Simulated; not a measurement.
Gas-phase electronic energies from the program, PBE0-D4/def2-TZVP geometries. CCSD(T)/CBS is the MP2 limit (def2-TZVPP, def2-QZVPP) plus CCSD(T) − MP2 in def2-TZVPP, frozen cores. DFT in def2-TZVPP. Each species was taken in one conformer, which may not be the lowest.

Reaction (ligand exchange at the Si–S bond): `F[SiH](F)S[SiH3]` + `OCF` → `FCO[SiH3]` + `F[SiH](F)S`

`F[SiH](F)S[SiH3]`:

Z-matrix (Å, degrees):
```
Si
F 1 1.585
S 1 2.098 2 111.7
F 1 1.588 2 105.5 3 120.4
H 1 1.470 2 108.7 3 -122.0
Si 3 2.157 1 98.6 2 72.7
H 6 1.482 3 110.0 1 -36.9
H 6 1.481 3 105.2 1 -156.1
H 6 1.481 3 110.3 1 85.0
```

`OCF`:

Z-matrix (Å, degrees):
```
C
F 1 1.381
O 1 1.370 2 111.1
H 1 1.091 2 107.8 3 -117.4
H 1 1.096 2 106.3 3 123.2
H 3 0.962 1 109.3 2 70.7
```

`FCO[SiH3]`:

Z-matrix (Å, degrees):
```
C
O 1 1.369
F 1 1.378 2 110.6
H 1 1.098 2 111.9 3 118.7
H 1 1.092 2 108.7 3 -117.9
Si 2 1.660 1 124.0 3 -63.6
H 6 1.480 2 105.6 1 -159.4
H 6 1.482 2 111.6 1 80.8
H 6 1.488 2 109.0 1 -40.2
```

`F[SiH](F)S`:

Cartesian coordinates in Å:
```
F 0.979 1.359 -0.293
Si 0.404 0.009 0.305
F -0.422 0.439 1.588
S -0.814 -0.989 -1.090
H 1.513 -0.870 0.701
H -1.660 0.051 -1.211
```

CCSD(T)/CBS gives -18.0 kJ/mol.

Problem. Another level gave -10.4 kJ/mol. Which?
A. SCS-MP2/def2-TZVPP
B. PBE-D4/def2-TZVPP
C. r2SCAN/def2-TZVPP
D. PBE0/def2-TZVPP

Solution. D. PBE0 -10.4, r2SCAN -15.5, SCS-MP2/def2-TZVPP -24.5, PBE-D4 -5.4 kJ/mol.

Largest T1 diagnostic among the species: 0.012.

In def2-TZVPP, CCSD(T) changes the Hartree–Fock value by +13.9 kJ/mol (the triples alone add +2.9 kJ/mol) and MP2 changes it by +16.6 kJ/mol. The D4 term adds +5.4 kJ/mol with B3LYP and +2.9 kJ/mol with PBE0; it sums over pairs of atoms, weighted by their polarisabilities, and B3LYP, whose exchange is more repulsive, gets the larger term.

B3LYP here is the variant with VWN-RPA as its local correlation; programs differ in this.

CCSD(T)/CBS has its own doubt, a few kJ/mol and more with outer-core shells, so smaller differences from it don't rank the levels.

Wall times of runs on species here (6 to 9 atoms): PBE-D4/def2-TZVPP single point (4 runs), 0.85 to 2.9 s each on 2 to 4 threads; PBE0-D4/def2-TZVPP single point (4 runs), 0.9 to 3.3 s each on 2 to 4 threads; MP2/def2-QZVPP single point (4 runs), 4.3 to 22 s each on 2 to 4 threads; PBE0-D4/def2-TZVP relaxation (4 runs), 6.5 to 45 s each on 2 to 4 threads; CCSD(T)/def2-TZVPP single point (4 runs), 7.5 to 94 s each on 2 to 4 threads; PBE0-D4/def2-TZVP vibrational analysis (3 runs), 24 s to 2 min each on 2 threads. They ran on AMD EPYC 9R45 or Arm Neoverse V1 (where recorded). Some hosts were shared, and the program was a development build.
